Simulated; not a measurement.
The aim was a calculation of C4NiO4 (SMILES [O+]#[C-]->[Ni](<-[C-]#[O+])(<-[C-]#[O+])<-[C-]#[O+]), singlet, at a GFN2-xTB geometry (such geometries of metal compounds can be far from the true shape) with HF/STO-3G.

The program was given this input:
Input:
```yaml
crystal:
  periodic: [false, false, false]
  atoms:
    - {symbol: Ni, position_ang: [-0.00003582, -0.00773716, 0.01960940]}
    - {symbol: O, position_ang: [1.93923716, 1.49032821, -1.61885180]}
    - {symbol: C, position_ang: [1.19284818, 0.91499975, -0.99111156]}
    - {symbol: O, position_ang: [1.05278238, -1.04440884, 1.58871774]}
    - {symbol: C, position_ang: [0.88547197, -0.88079153, 1.34248493]}
    - {symbol: O, position_ang: [-1.42199832, -1.96263108, -1.66803699]}
    - {symbol: C, position_ang: [-0.87547925, -1.21207300, -1.01987292]}
    - {symbol: O, position_ang: [-1.94751852, 1.86910439, 1.19287458]}
    - {symbol: C, position_ang: [-1.19927282, 1.14744715, 0.74402434]}
basis:
  gaussian:
    orbitals: STO-3G
hamiltonian:
  xc: hf
```

The log (banner, timings and long lists left out):

```
Functional definition: HF
722 factors; integrals over basis functions are off by at most 6.0e-4 eV
mean field evaluation 1: about -51633.1232 eV, gradient 4.0e2 eV
mean field evaluation 2: about -51633.6350 eV, gradient 4.0e2 eV
mean field evaluation 4: about -52021.1275 eV, gradient 1.7e2 eV
mean field evaluation 8: about -52021.1266 eV, gradient 1.7e2 eV
mean field evaluation 16: about -52145.6591 eV, gradient 3.3e0 eV
mean field evaluation 32: about -52145.5318 eV, gradient 1.8e0 eV
mean field evaluation 64: about -52145.4280 eV, gradient 3.0e0 eV
mean field evaluation 96: about -52145.3495 eV, gradient 4.3e0 eV
mean field evaluation 128: about -52145.5984 eV, gradient 1.3e0 eV
mean field evaluation 160: about -52036.5317 eV, gradient 4.9e1 eV
mean field evaluation 192: about -52029.8034 eV, gradient 6.8e1 eV
mean field evaluation 224: about -52045.2386 eV, gradient 1.9e2 eV
mean field evaluation 256: about -52145.8516 eV, gradient 6.9e-2 eV
a density is far from that of the atoms, so the factors are made again for it
802 factors; integrals over basis functions are off by at most 1.7e-5 eV
mean field -52145.80327814 eV, -1916.3229247766 hartree, gradient 2.4e-5 eV, S^2 0.000000; 0 other end points of the search recorded, 0 dependent functions left out
reference -52145.80327814 eV, -1916.3229247766 hartree; 42, 42 occupied and 16, 16 virtual orbitals, 802 factors
Total energy: -52145.80327814 eV, -1916.3229247766 hartree
```

Q: Why isn't this the intended calculation, and what should change?

A: Two atoms were placed far too close. The run ends without an error, but with the wrong result: -1916.32292 Eh against -1934.81693 Eh for the correct input (18.49 Eh). Mend: move them back to a bonding distance.
```diff
-    - {symbol: O, position_ang: [1.05278238, -1.04440884, 1.58871774]}
+    - {symbol: O, position_ang: [1.44317332, -1.42618256, 2.16326098]}
```
